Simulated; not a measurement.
Reactions of C2H3N, SMILES `C#CN`.

Computed with an electronic-structure code on PBE0-D4/def2-TZVP structures; ΔE is electronic, products minus reactants. CCSD(T)/CBS is the MP2 limit (def2-TZVPP, def2-QZVPP) plus CCSD(T) − MP2 in def2-TZVPP, frozen cores. Small cases extrapolate CCSD(T) itself. Open shells (•) are unrestricted, without spin–orbit coupling. Spin–orbit coupling would lower the free atoms: a little for C. Bonds to Ge are less sure, by a few kJ/mol each and by 10 to 20 or more in all where they break to atoms, as the def2 sets lack core-valence functions. Scalar relativity is left out up to krypton. Each species was taken in one conformer, which may not be the lowest.

(1) Order these by ΔE at CCSD(T)/CBS, lowest first. (An estimate is asked.)
A. `C#CN` → `[C-]#[N+]C`
B. `C#CN` + `[OH][GeH2][SiH3]` → `C#C[O][GeH2][SiH3]` + NH₃
C. `C#CN` → `CC#N`
D. `C#CN` + CH₃SH → `C#CSC` + NH₃
E. `C#CN` → 2 C• + 3 H• + N•

Largest T1 diagnostic: 0.014, for `[C-]#[N+]C`.

Extrapolated directly: `C#CN` → `[C-]#[N+]C`; `C#CN` → `CC#N`; `C#CN` → 2 C• + 3 H• + N•.

Answers

(1) C (-173.3 kJ/mol), A (-72.1 kJ/mol), D (-35.3 kJ/mol), B (+13.2 kJ/mol), E (+2393.9 kJ/mol).

Wall times of runs on species here (4 to 11 atoms): PBE0-D4/def2-TZVPP single point (8 runs), 0.35 to 4.6 s each; CCSD(T)/def2-QZVPP single point (5 runs), 10 s to 2.9 min each. They ran on 2 to 4 threads of various AMD EPYC, Arm Neoverse and Intel Xeon processors (where recorded). Some hosts were shared with other jobs. The program was a development build.
